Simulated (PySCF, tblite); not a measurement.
Isomers of C6H8O2Si. Computed values, GFN2-xTB/tblite, gas phase, harmonic and unscaled. The method is semi-empirical: single wavenumbers can be off by several per cent or more. Modes of hydrogen on silicon can be 10 to 20 % off. One conformer each.

Electronic energies: PBE0/pcSseg-1 single points on the GFN2-xTB geometries (PySCF, gas phase).

| SMILES | electronic energy, lowest = 0 (kJ/mol) |
| --- | --- |
| COC(=O)C1=CC=C[SiH2]1 | 55.1 |
| C#CC(=O)C[SiH2]OC=C | 195.9 |
| O=CCC1=C[SiH2]C=CO1 | 106.2 |
| CC(=O)C1=C[SiH2]C=CO1 | 72.6 |
| C[SiH2]C1C(=O)C=CC1=O | 0.0 |
| C=C(C#C[SiH2]C)C(=O)O | 112.9 |
| C=C[C@H]1CC(=O)[SiH2]C1=O | 143.4 |

Task: How do GFN2-xTB zero-point energies change the relative energies?

Result: 
```csv
SMILES,ZPE (kJ/mol),of it from modes above 1550 cm⁻¹,electronic (kJ/mol),"with ZPE, lowest = 0 (kJ/mol)",lowest mode (cm⁻¹),rings
C[SiH2]C1C(=O)C=CC1=O,314.4,167.6,0.0,0.0,49,1
COC(=O)C1=CC=C[SiH2]1,315.4,156.2,55.1,56.1,15,1
CC(=O)C1=C[SiH2]C=CO1,315.8,165.7,72.6,74.1,46,1
O=CCC1=C[SiH2]C=CO1,315.3,164.2,106.2,107.2,31,1
C=C(C#C[SiH2]C)C(=O)O,308.0,173.0,112.9,106.5,7,0
C=C[C@H]1CC(=O)[SiH2]C1=O,316.0,167.6,143.4,145.0,60,1
C#CC(=O)C[SiH2]OC=C,308.1,173.2,195.9,189.6,30,0
```

The zero-point energies span 8.0 kJ/mol, from `C=C(C#C[SiH2]C)C(=O)O` to `C=C[C@H]1CC(=O)[SiH2]C1=O`. The lowest isomer stays, but the order above it changes.

Task: And how do the electronic energies of GFN2-xTB itself compare?

Result: `C[SiH2]C1C(=O)C=CC1=O` 0.0; `COC(=O)C1=CC=C[SiH2]1` 24.6; `CC(=O)C1=C[SiH2]C=CO1` 35.6; `O=CCC1=C[SiH2]C=CO1` 67.8; `C=C(C#C[SiH2]C)C(=O)O` 126.3; `C=C[C@H]1CC(=O)[SiH2]C1=O` 102.8; `C#CC(=O)C[SiH2]OC=C` 64.9 kJ/mol, lowest = 0. Against the energies above, taken from the same isomer `C[SiH2]C1C(=O)C=CC1=O`, the largest difference is 131.0 kJ/mol.

Task: What do entropy and thermal enthalpy add at 298.15 K and 1 bar (rigid rotor, harmonic oscillator, one conformer each)?

Result: 
```tsv
SMILES	point group	symmetry number	S (J/(mol K))	H − H(0) (kJ/mol)	ZPE + H − H(0) − TS (kJ/mol)
C[SiH2]C1C(=O)C=CC1=O	C1	1	416.5	29.13	219.3
CC(=O)C1=C[SiH2]C=CO1	Cs	1	405.0	28.15	223.3
O=CCC1=C[SiH2]C=CO1	C1	1	412.5	27.99	220.3
C=C[C@H]1CC(=O)[SiH2]C1=O	C1	1	404.1	28.38	223.9
C#CC(=O)C[SiH2]OC=C	C1	1	455.4	32.70	205.0
```

Not tabulated: `COC(=O)C1=CC=C[SiH2]1` (lowest mode only 15 cm⁻¹); `C=C(C#C[SiH2]C)C(=O)O` (lowest mode only 7 cm⁻¹).

Wall times with 17 atoms in the input: PBE0/pcSseg-1 NMR shielding in PySCF (7 runs), 27 s to 2 min each. They ran on one thread of various AMD EPYC, Arm Neoverse and Intel Xeon processors. The hosts were shared, so the times are rough.
